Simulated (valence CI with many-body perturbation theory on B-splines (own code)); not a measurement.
## Which ion has this spectrum?

A relativistic CI+MBPT calculation for an atom or ion with 42 electrons gives these levels (eV):

| J | Parity | E | g |
| --- | --- | --- | --- |
| 4 | even | 0.00 | 1.20 |
| 2 | even | 5.42 | 1.21 |
| 0 | even | 19.32 |  |
| 3 | even | 136.83 | 1.30 |
| 4 | even | 137.02 | 1.19 |
| 1 | even | 140.23 | 1.19 |
| 5 | even | 142.67 | 1.13 |
| 6 | even | 143.03 | 1.09 |
| 2 | even | 147.42 | 1.01 |
| 3 | even | 148.65 | 1.07 |
| 0 | even | 153.62 |  |
| 1 | even | 158.14 | 1.30 |
| 4 | even | 158.49 | 1.05 |
| 3 | even | 159.03 | 1.05 |

The energies are calculated, and their last digits are not significant.

(1) Which is it?
A. Ds68+
B. Mt67+
C. Bh65+
D. Hs66+

Answers

(1) A. Ds68+, ground level (4d3/2^4 4d5/2^2) J=4.

The calculation behind this took 13 min of wall time on one thread of Intel Xeon at 2.3 GHz. The host was shared with other jobs.
